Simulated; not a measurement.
Species: the rhenium ion Re2+. Configuration: [Xe] 4f14 5d5 (the NIST ground configuration). Method: scalar-relativistic Kohn-Sham, TASK exchange with Perdew-Wang LDA correlation, spin-polarised, spherical densities, finite nucleus; open shells are filled with parallel spins first (spin-orbit coupling, left out, can overturn this in heavy ions); meta-GGA in the generalised Kohn-Sham scheme; Fermi nuclear charge, rms radius 5.3698 fm; computed with a radial shooting solver on a logarithmic mesh with Libxc functionals.

Radial electron density D(r) = 4 pi r^2 rho(r):

```
   r/bohr * D(r) (the largest magnitude, 138, reaches the edge; | marks zero)
0.0009027 |  *
 0.001223 |   *
 0.001645 |      *
 0.002211 |         *
 0.002997 |              *
  0.00403 |                    *
 0.005418 |                           *
 0.007284 |                                  *
 0.009872 |                                       *
  0.01327 |                                        *
  0.01784 |                                     *
  0.02418 |                                   *
  0.03251 |                                        *
  0.04371 |                                                  *
  0.05924 |                                                      *
  0.07965 |                                              *
   0.1071 |                                          *
    0.144 |                                                 *
   0.1951 |                                          *
   0.2623 |                          *
   0.3527 |                             *
    0.478 |                            *
   0.6427 |               *
   0.8641 |       *
    1.171 |     *
    1.574 |  *
    2.117 |*
    2.846 *
    3.857 *
    5.186 *
    6.972 *
```

D(r) has 4 maxima, at r = 0.0122, 0.0556, 0.155, 0.411 bohr, and minima at 0.0234, 0.100, 0.289 bohr, inside which lie 1.90, 11.09, 29.89 electrons.

Run time: the calculation behind this took 0.32 s of wall time on one thread (processor not recorded).
